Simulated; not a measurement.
Reactions of C4H6, SMILES `CC#CC`.

Isolated molecules relaxed with PBE0-D4/def2-TZVP; ΔE leaves out vibrations. CCSD(T)/CBS adds triple-zeta CCSD(T) − MP2 to the extrapolated MP2 energy (def2 sets, frozen cores). This one scheme is used for every species, atoms too. Open shells (•) are unrestricted, without spin–orbit coupling. Spin–orbit coupling would lower the free atoms: a little for C. Elements past krypton have def2 core potentials. Bonds to Sn are less sure, by a few kJ/mol each and by 10 to 20 or more in all where they break to atoms, as the def2 sets lack core-valence functions. One conformer a species, not always the lowest.

Task: Order these by ΔE at CCSD(T)/CBS, lowest first. (Best estimate.)
A. `CC#CC` → 4 C• + 6 H•
B. `CC#CC` + `[OH][Sn][Cl]` → `C[O][Sn][Cl]` + `C#CC`
C. `CC#CC` → `C#CC` + `[CH2]` (triplet)
D. `CC#CC` → `CC1=CC1`
E. `CC#CC` + `C=N` → `C=NC#CC` + CH₄
F. `CC#CC` → `C1=CCC1`
G. `CC#CC` + CH₃NH₂ → `CNC` + `C#CC`

Result: F (+10.8 kJ/mol), E (+19.7 kJ/mol), G (+45.1 kJ/mol), B (+63.2 kJ/mol), D (+93.5 kJ/mol), C (+453.2 kJ/mol), A (+4190.5 kJ/mol).

Largest T1 diagnostic: 0.017, for `C[O][Sn][Cl]`.

Wall-clock times of runs on species here (3 to 10 atoms): PBE0-D4/def2-TZVP relaxation (12 runs), 0.85 to 80 s each; PBE0-D4/def2-TZVP vibrational analysis (12 runs), 1.7 s to 6.1 min each. They ran on 2 to 4 threads of various AMD EPYC, Arm Neoverse and Intel Xeon processors (where recorded). Some hosts were shared, so the times are rough. The program was a development build.
